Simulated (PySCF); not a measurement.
Simulated absorption spectrum

Compound: Ag(CO)(vinyl), C3H3AgO (singlet state).
SMILES: `C=[CH][Ag]<-[C-]#[O+]`

Theory: TDDFT CAM-B3LYP/def2-SVPD, vertical, gas phase, core orbitals frozen in the response, def2 core potentials past Kr in PySCF 2.14.0, density-fitted response routines. Isolated species at its PBE0-D3(BJ)/def2-SVP geometry, gas phase. Spin–orbit coupling is left out.

Computed states:

```json
{"state": "S1", "E (eV)": "3.60", "f": "0.022"}
{"state": "S2", "E (eV)": "3.63", "f": "0.021"}
{"state": "S3", "E (eV)": "4.44", "f": "0.0002"}
{"state": "S4", "E (eV)": "4.63", "f": "0.108"}
{"state": "S5", "E (eV)": "5.61", "f": "0.0053"}
{"state": "S6", "E (eV)": "6.00", "f": "0.012"}
{"state": "S7", "E (eV)": "6.11", "f": "0.046"}
{"state": "S8", "E (eV)": "6.12", "f": "0.0050"}
{"state": "S9", "E (eV)": "6.14", "f": "0.0012"}
{"state": "S10", "E (eV)": "6.16", "f": "0.0024"}
```

Broadening: Gaussians 0.4 eV wide at half height, area fixed by f = 4.319×10⁻⁹ ∫ε dν̃. The width is an assumption, not a result. The curve ends short of the highest state used, and states not computed would add to its high-energy end.

Question: What does the envelope look like, and where are its maxima?

Answer: 
(E (eV), ε (L mol⁻¹ cm⁻¹)): (3.00, 5), (3.11, 37), (3.22, 203), (3.33, 729), (3.44, 1727), (3.55, 2699), (3.67, 2733), (3.78, 1789), (3.89, 773), (4.00, 228), (4.11, 111), (4.22, 409), (4.33, 1547), (4.44, 3914), (4.55, 6530), (4.67, 7082), (4.78, 4924), (4.89, 2252), (5.00, 678), (5.11, 138), (5.22, 42), (5.33, 92), (5.44, 218), (5.56, 386)

Maxima: 343 nm (3.61 eV), ε about 2900, made up of S1 (51%) and S2 (49%); 268 nm (4.63 eV), ε about 7300, made up of S4 (100%) (ε in L mol⁻¹ cm⁻¹; maxima over ε = 5, shares over 10%). At its high-energy end, 5.56 eV, the curve is still rising (ε about 390, from S5).

Question: On this curve, what absorbance would a 10⁻⁵ mol/L sample give at 365 nm over a 1 cm path?

Answer: 365 nm is 3.397 eV, where ε is about 1300 L mol⁻¹ cm⁻¹, so A = ε c l ≈ 0.013 (Beer–Lambert, with the gas-phase spectrum and the assumed width).

Question: What would ε be at 4.63 eV, the highest of these maxima, with half the width (0.2 eV)?

Answer: About 14600 L mol⁻¹ cm⁻¹ against 7290, a factor of about 2.00; a lone state at its own centre would give exactly 2.

Question: Coming from long wavelengths, where does ε first pass 100 L mol⁻¹ cm⁻¹?

Answer: At about 391 nm (3.17 eV), 0.43 eV below S1.

The vertical ionisation energy (ΔSCF) is 8.50 eV, 2.35 eV above S10.

The run took 61 s wall (grids of density and orbitals included) on one thread of an Arm Neoverse V2, no GPU, on a shared host.
